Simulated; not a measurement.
Kinetic energies: the exact non-interacting value of the Kohn-Sham orbitals and orbital-free approximations, in hartree. Species: As4+ [Ar] 3d10 4s1; Bh [Rn] 5f14 6d5 7s2; Bi4+ [Xe] 4f14 5d10 6s1; N [He] 2s2 2p3. All-electron calculation, non-relativistic Kohn-Sham, exchange-only PBE, spin-polarised, spherical densities, point nucleus. Program: a radial shooting solver on a logarithmic mesh with Libxc functionals. Every spin shell is full or empty, so the densities are truly spherical. Functionals are evaluated on that one density, not self-consistently.

| functional | As4+ | Bh | Bi4+ | N |
|---|---|---|---|---|
| exact | 2230.19 | 36732.4 | 20091.1 | 54.3578 |
| Thomas-Fermi | 2094.0 | 35194 | 19176 | 49.359 |
| TF + vW | 3162.0 | 46980 | 26202 | 93.376 |
| TF + vW/9 | 2212.7 | 36503 | 19957 | 54.250 |
| TF + vW/5 | 2307.6 | 37551 | 20581 | 58.163 |
| LC94 | 2229.6 | 36749 | 20097 | 54.408 |
| APBEK | 2231.4 | 36753 | 20102 | 54.453 |
| Pearson | 2203.9 | 36458 | 19926 | 52.619 |
| LKT | 2734.6 | 41976 | 23247 | 78.756 |
| PG1 | 2629.5 | 40809 | 22550 | 74.982 |
| Ernzerhof | 2221.0 | 36569 | 19998 | 55.030 |

Cost: 4 timed runs behind this took 0.14 to 0.52 s of wall time each, on one thread (processor not recorded).
